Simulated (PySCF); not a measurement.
Isomers of C7H14SSi.

All values: PBE0/pcSseg-1 (PySCF) at GFN2-xTB geometries, gas phase, one conformer each.

**Question.** Rank by the lowest IAO charge on any atom, lowest value first.
A. `[CH3:1][CH2:2][C@@H:3]1[CH2:4][C@:5]12[CH2:6][C@@H:7]2[S:8][SiH3:9]` with C1–C2–C3–C4 160°, C6–C7–S8–Si9 -158°
B. `[SiH3:1][S:2][C@@:3]12[CH2:4][CH2:5][CH2:6][CH2:7][C@@H:8]1[CH2:9]2` with Si1–S2–C3–C4 -80°, S2–C3–C4–C5 163°, C3–C4–C5–C6 -50°, C4–C5–C6–C7 68°, C5–C6–C7–C8 -50°
C. `[CH3:1][C:2]#[C:3][CH2:4][CH2:5][SiH2:6][S:7][CH2:8][CH3:9]` with C3–C4–C5–Si6 -178°, C4–C5–Si6–S7 179°, C5–Si6–S7–C8 -162°, Si6–S7–C8–C9 -70°

**Answer.** C (-0.525 e), A (-0.415 e), B (-0.291 e).

**Question.** Rank by the highest Hirshfeld charge on any atom, lowest value first.
A. `[CH3:1][C:2]#[C:3][CH2:4][CH2:5][SiH2:6][S:7][CH2:8][CH3:9]` with C3–C4–C5–Si6 -178°, C4–C5–Si6–S7 179°, C5–Si6–S7–C8 -162°, Si6–S7–C8–C9 -70°
B. `[CH3:1][CH2:2][S:3][C@@H:4]1[CH2:5][Si@H:6]1[CH:7]1[CH2:8][CH2:9]1` with C1–C2–S3–C4 -75°, C2–S3–C4–C5 -68°, C5–Si6–C7–C8 -127°
C. `[SiH3:1][S:2][C@@:3]12[CH2:4][CH2:5][CH2:6][CH2:7][C@@H:8]1[CH2:9]2` with Si1–S2–C3–C4 -80°, S2–C3–C4–C5 163°, C3–C4–C5–C6 -50°, C4–C5–C6–C7 68°, C5–C6–C7–C8 -50°

**Answer.** C (+0.288 e), A (+0.311 e), B (+0.337 e).

**Question.** Rank by dipole moment, highest first.
A. `[CH3:1][C:2]#[C:3][CH2:4][CH2:5][SiH2:6][S:7][CH2:8][CH3:9]` with C3–C4–C5–Si6 -178°, C4–C5–Si6–S7 179°, C5–Si6–S7–C8 -162°, Si6–S7–C8–C9 -70°
B. `[CH3:1][CH2:2][C@@H:3]1[CH2:4][C@:5]12[CH2:6][C@@H:7]2[S:8][SiH3:9]` with C1–C2–C3–C4 160°, C6–C7–S8–Si9 -158°
C. `[CH3:1][CH2:2][S:3][C@@H:4]1[CH2:5][Si@H:6]1[CH:7]1[CH2:8][CH2:9]1` with C1–C2–S3–C4 -75°, C2–S3–C4–C5 -68°, C5–Si6–C7–C8 -127°
D. `[SiH3:1][S:2][C@@:3]12[CH2:4][CH2:5][CH2:6][CH2:7][C@@H:8]1[CH2:9]2` with Si1–S2–C3–C4 -80°, S2–C3–C4–C5 163°, C3–C4–C5–C6 -50°, C4–C5–C6–C7 68°, C5–C6–C7–C8 -50°

**Answer.** C (2.19 D), D (1.98 D), B (1.62 D), A (1.15 D).

All values together:

```tsv
SMILES	μ (D)	HOMO (eV)	LUMO (eV)	lowest IAO charge (e)	highest IAO charge (e)	lowest Hirshfeld charge (e)	highest Hirshfeld charge (e)
C=C[SiH2]C/C(C)=C/SC	1.50	-5.67	-0.35	-0.530 (C)	+0.758 (Si)	-0.156 (C)	+0.338 (Si)
CCS[C@@H]1C[Si@H]1C1CC1	2.19	-6.06	0.26	-0.535 (C)	+0.811 (Si)	-0.179 (C)	+0.337 (Si)
[SiH3]S[C@@]12CCCC[C@@H]1C2	1.98	-6.72	0.37	-0.291 (C)	+0.539 (Si)	-0.096 (C)	+0.288 (Si)
CC[C@@H]1C[C@]12C[C@@H]2S[SiH3]	1.62	-6.70	0.32	-0.415 (C)	+0.549 (Si)	-0.118 (C)	+0.293 (Si)
CC#CCC[SiH2]SCC	1.15	-6.71	0.29	-0.525 (C)	+0.682 (Si)	-0.151 (C)	+0.311 (Si)
```

Conformers: `[CH2:1]=[CH:2][SiH2:3][CH2:4]/[C:5]([CH3:6])=[CH:7]/[S:8][CH3:9]` with C1–C2–Si3–C4 121°, C2–Si3–C4–C5 56°, Si3–C4–C5–C6 82°, C5–C7–S8–C9 166°; `[CH3:1][CH2:2][S:3][C@@H:4]1[CH2:5][Si@H:6]1[CH:7]1[CH2:8][CH2:9]1` with C1–C2–S3–C4 -75°, C2–S3–C4–C5 -68°, C5–Si6–C7–C8 -127°; `[SiH3:1][S:2][C@@:3]12[CH2:4][CH2:5][CH2:6][CH2:7][C@@H:8]1[CH2:9]2` with Si1–S2–C3–C4 -80°, S2–C3–C4–C5 163°, C3–C4–C5–C6 -50°, C4–C5–C6–C7 68°, C5–C6–C7–C8 -50°; `[CH3:1][CH2:2][C@@H:3]1[CH2:4][C@:5]12[CH2:6][C@@H:7]2[S:8][SiH3:9]` with C1–C2–C3–C4 160°, C6–C7–S8–Si9 -158°; `[CH3:1][C:2]#[C:3][CH2:4][CH2:5][SiH2:6][S:7][CH2:8][CH3:9]` with C3–C4–C5–Si6 -178°, C4–C5–Si6–S7 179°, C5–Si6–S7–C8 -162°, Si6–S7–C8–C9 -70°.

Timing: 5 timed runs behind this (PBE0/pcSseg-1 NMR shielding; inputs of 23 atoms) needed 50 s to 2.4 min of wall time each (median 80 s), on one thread of various Arm Neoverse and Intel Xeon processors. The hosts were shared, so the times are rough.
